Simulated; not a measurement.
Th0.75+, 89.25 electrons, occupied as [Rn] 7s2 6d(up 1, down 0.25) (fractional occupations, a model configuration). Calculated with a radial shooting solver on a logarithmic mesh with Libxc functionals: scalar-relativistic Kohn-Sham, PBE, spin-polarised, spherical densities, point nucleus.

Normalised radial functions P(r) = r R(r), r in bohr:

r	6p down
0.001969	0.0058
0.002711	0.0096
0.003734	0.0159
0.005101	0.0255
0.007024	0.0407
0.009673	0.0630
0.01322	0.0922
0.0182	0.1266
0.02486	0.1545
0.03424	0.1556
0.04715	0.0994
0.06442	-0.0235
0.08871	-0.1722
0.1222	-0.2132
0.1669	-0.0390
0.2298	0.2445
0.314	0.2751
0.4324	-0.1027
0.5955	-0.4592
0.8135	-0.2467
1.12	0.4178
1.531	0.8524
2.108	0.7446
2.903	0.3689
3.965	0.1101
5.461	0.0166
7.52	0.0011
10.27	0.0000

6p down: eigenvalue -28.499 eV, 4 radial nodes at r = 0.0613, 0.174, 0.404, 0.925 bohr, <r> = 1.86 bohr, 90 % of the charge inside 2.68 bohr.

Cost: the calculation behind this took 0.49 s (wall time) on one thread of Arm Neoverse N1. The host was shared with other jobs.
